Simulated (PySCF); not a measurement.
Isomers of C3H7FSi, mass 90.030 u with the commonest isotopes. Method: PySCF 2.14.0, PBE0-D3(BJ)/def2-SVP geometry optimisation, gas phase. One conformer each, none proved a minimum here; rigid rotors.

**Question.** Order these by rotational constant B, largest first.
A. `[CH2:1]=[CH:2][CH2:3][SiH2:4][F:5]` with C1–C2–C3–Si4 -90°, C2–C3–Si4–F5 -174°
B. `[F:1][SiH:2]1[CH2:3][CH2:4][CH2:5]1` with F1–Si2–C3–C4 138°, Si2–C3–C4–C5 -24°, C3–C4–C5–Si2 24°, F1–Si2–C5–C4 -138°
C. `[F:1][C@H:2]1[CH2:3][CH2:4][SiH2:5]1` with F1–C2–C3–C4 152°, C2–C3–C4–Si5 -27°, C3–C4–Si5–C2 21°, F1–C2–Si5–C4 -140°

**Answer.** C (3428 MHz), B (3042 MHz), A (1777 MHz).

**Question.** Order these by rotational constant A, smallest first.
A. `[F:1][C@H:2]1[CH2:3][CH2:4][SiH2:5]1` with F1–C2–C3–C4 152°, C2–C3–C4–Si5 -27°, C3–C4–Si5–C2 21°, F1–C2–Si5–C4 -140°
B. `[F:1][SiH:2]1[CH2:3][CH2:4][CH2:5]1` with F1–Si2–C3–C4 138°, Si2–C3–C4–C5 -24°, C3–C4–C5–Si2 24°, F1–Si2–C5–C4 -138°
C. `[CH2:1]=[CH:2][CH2:3][SiH2:4][F:5]` with C1–C2–C3–Si4 -90°, C2–C3–Si4–F5 -174°

**Answer.** A (6214 MHz), B (7931 MHz), C (12459 MHz).

**Question.** Order these by rotational constant C, smallest first.
A. `[CH2:1]=[CH:2][CH2:3][SiH2:4][F:5]` with C1–C2–C3–Si4 -90°, C2–C3–Si4–F5 -174°
B. `[F:1][C@H:2]1[CH2:3][CH2:4][SiH2:5]1` with F1–C2–C3–C4 152°, C2–C3–C4–Si5 -27°, C3–C4–Si5–C2 21°, F1–C2–Si5–C4 -140°
C. `[F:1][SiH:2]1[CH2:3][CH2:4][CH2:5]1` with F1–Si2–C3–C4 138°, Si2–C3–C4–C5 -24°, C3–C4–C5–Si2 24°, F1–Si2–C5–C4 -138°

**Answer.** A (1699 MHz), B (2447 MHz), C (2544 MHz).

```csv
SMILES,point group,Ia (u·Å²),Ib (u·Å²),Ic (u·Å²),κ,μa (D),μb (D),μc (D)
F[C@H]1CC[SiH2]1,C1,81.33,147.43,206.55,-0.48,1.57,0.60,0.60
F[SiH]1CCC1,Cs,63.72,166.15,198.62,-0.82,1.70,0.00,0.21
C=CC[SiH2]F,C1,40.56,284.41,297.52,-0.99,1.50,0.09,0.23
```

Timing: 3 timed runs behind this (PBE0-D3(BJ)/def2-SVP geometry optimisation; inputs of 12 atoms) took 31 to 73 s of wall time each, on one thread of Arm Neoverse V1 (where recorded). Some hosts were shared with other jobs.
